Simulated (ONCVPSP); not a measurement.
**Building the ONCV potential for bismuth (PBE, scalar-relativistic).**

ONCVPSP 4.0.1 input, shortened (lines: element, Z, core and valence counts, functional; n l f; lmax; l rc ep ncon nbas qcut; lloc lpopt rc5 dvloc0; l nproj debl; icmod fcfact rcfact), PBE, scalar-relativistic:

```
  Bi 83.00   13    2        4      upf
    1    0    2.00
    2    0    2.00
    2    1    6.00
    3    0    2.00
    3    1    6.00
    3    2   10.00
    4    0    2.00
    4    1    6.00
    4    2   10.00
    4    3   14.00
    5    0    2.00
    5    1    6.00
    5    2   10.00
    6    0    2.00
    6    1    2.00
    2
    0    1.55    0.00    3    7    4.30
    1    2.30    0.00    5    8    2.80
    2    2.40    0.33    4    8    3.90
    4    5    1.15    2.00
    0    2    3.00
    1    2    3.50
    2    1    3.90
    3    2.00    1.70
```

All-electron outer shells of the reference configuration (PBE, scalar-relativistic, ld1.x):

| shell | level (eV) | outermost node (bohr) | outermost maximum (bohr) |
| --- | --- | --- | --- |
| 5p | -104.00 | 0.48 | 0.86 |
| 5d | -35.19 | 0.51 | 1.03 |
| 6s | -22.11 | 0.98 | 1.86 |
| 6p | -11.44 | 1.14 | 2.35 |

Q: Does the generator finish with these settings?

A: Yes, a potential is produced and its reference levels are reproduced.

Q: Estimate the cutoffs (Ha) at which the residual kinetic energy of the hardest occupied pseudo-wave falls to 1 and 0.1 mHa per electron.

A: 41 Ha and 69 Ha.

Q: Does the potential have ghost states?

A: Ghosts flagged at negative energy: s at -133.3 eV, d at -12.1 eV, p at -5.1 eV (a further GHOST(-) flag falls on a real empty level of the atom); GHOST(+) flagged for s at 246.2 eV. A true bound ghost makes a file unfit for plane-wave use.

Q: Which valence shell sets the plane-wave cutoff?

A: 6s: 41 Ha for 1 mHa per electron, against 10 Ha for 6p.

Its largest configuration-test error is -49 meV (6s2 6p3). 2 of 4 tests not solved or not reliable.

Cost: the ONCVPSP run behind this took 4.6 s on one thread (processor not recorded).
